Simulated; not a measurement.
Results of a calculation; reference values are marked as such.
All-electron atom: Mc in [Rn] 5f14 6d10 7s2 7p2 7d1 (a chosen configuration; the ground configuration is not known). Level of theory: scalar-relativistic Kohn-Sham, LDA (Slater exchange, Perdew-Zunger correlation), spin-polarised, spherical densities, point nucleus; open shells are filled with parallel spins first (spin-orbit coupling, left out, can overturn this in heavy ions) (a radial shooting solver on a logarithmic mesh with Libxc functionals).

X-ray form factor f0, the Fourier transform of the density (f0(0) = 115):

sin(theta)/lambda (1/angstrom),f0 (electrons)
0.05,112.872
0.1,108.866
0.15,103.905
0.2,98.520
0.25,93.141
0.3,87.994
0.4,78.748
0.5,70.948
0.6,64.374
0.8,53.931
1,46.095
1.25,38.918
1.5,33.679
2,25.931

Cost: the calculation behind this took 0.57 s of wall time on one thread of Arm Neoverse N1. The host was shared with other jobs.
